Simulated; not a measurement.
Isoelectronic series with 58 electrons, each ion in its NIST ground configuration. Method: scalar-relativistic Kohn-Sham, PBE, spin-polarised, spherical densities, point nucleus; open shells are filled with parallel spins first (spin-orbit coupling, left out, can overturn this in heavy ions); computed with a radial shooting solver on a logarithmic mesh with Libxc functionals. Total energies (hartree) and orbital eigenvalues (eV) (* marks an orbital that is empty in some or all of the ions):

ion,configuration,E (hartree),5d down*,4f down*,5d up*,4f up
Ce,[Xe] 4f1 5d1 6s2,-8860.4696,-2.7033,-4.9059,-3.3260,-5.7098
Nd2+,[Xe] 4f4,-9623.4693,-13.1342,-12.9214,-13.8336,-15.4790
Sm4+,[Xe] 4f4,-10424.2886,-36.4411,-49.9361,-37.1307,-53.2314
Gd6+,[Kr] 4d10 4f6 5s2 5p4,-11262.5077,-61.6580,-83.3142,-65.0683,-89.3744
Dy8+,[Kr] 4d10 4f8 5s2 5p2,-12139.7351,-91.5567,-122.4150,-95.9350,-128.8748
Er10+,[Kr] 4d10 4f10 5s2,-13056.7236,-127.2604,-167.4052,-128.7008,-171.2873
Yb12+,[Kr] 4d10 4f10 5s2,-14014.4431,-169.6222,-231.2348,-171.1178,-235.5208
Hf14+,[Kr] 4d10 4f11 5s1,-15011.8640,-213.7001,-294.9335,-216.7391,-298.9911
W16+,[Kr] 4d10 4f11 5s1,-16051.2889,-265.4374,-373.4197,-268.7014,-377.7652
Os18+,[Kr] 4d10 4f12,-17132.6672,-320.0879,-449.8442,-321.0741,-452.4390
Pt20+,[Kr] 4d10 4f12,-18256.9910,-381.0968,-542.2571,-382.1275,-545.0281
Hg22+,[Kr] 4d10 4f12,-19424.7848,-446.8395,-642.0304,-447.9155,-644.9751
Pb24+,[Kr] 4d10 4f12,-20636.9943,-517.2814,-749.0599,-518.4032,-752.1766
Po26+,[Kr] 4d10 4f12,-21894.6515,-592.3980,-863.2667,-593.5658,-866.5537
Rn28+,[Kr] 4d10 4f12,-23198.8834,-672.1720,-984.5900,-673.3862,-988.0458
Ra30+,[Kr] 4d10 4f12,-24550.9222,-756.5921,-1112.982,-757.8531,-1116.605
Th32+,[Kr] 4d10 4f12,-25952.1190,-845.6517,-1248.405,-846.9597,-1252.195
U34+,[Kr] 4d10 4f12,-27403.9590,-939.3476,-1390.828,-940.7029,-1394.783
Pu36+,[Kr] 4d10 4f12,-28908.0806,-1037.680,-1540.226,-1039.083,-1544.347
Cm38+,[Kr] 4d10 4f12,-30466.2990,-1140.651,-1696.582,-1142.102,-1700.866
Cf40+,[Kr] 4d10 4f12,-32080.6341,-1248.265,-1859.876,-1249.765,-1864.324
Fm42+,[Kr] 4d10 4f12,-33753.3458,-1360.530,-2030.098,-1362.078,-2034.709
No44+,[Kr] 4d10 4f12,-35486.9775,-1477.452,-2207.236,-1479.049,-2212.009

Cost: 23 timed runs behind this needed 0.26 to 0.31 s of wall time each (median 0.27 s), on one thread (processor not recorded).
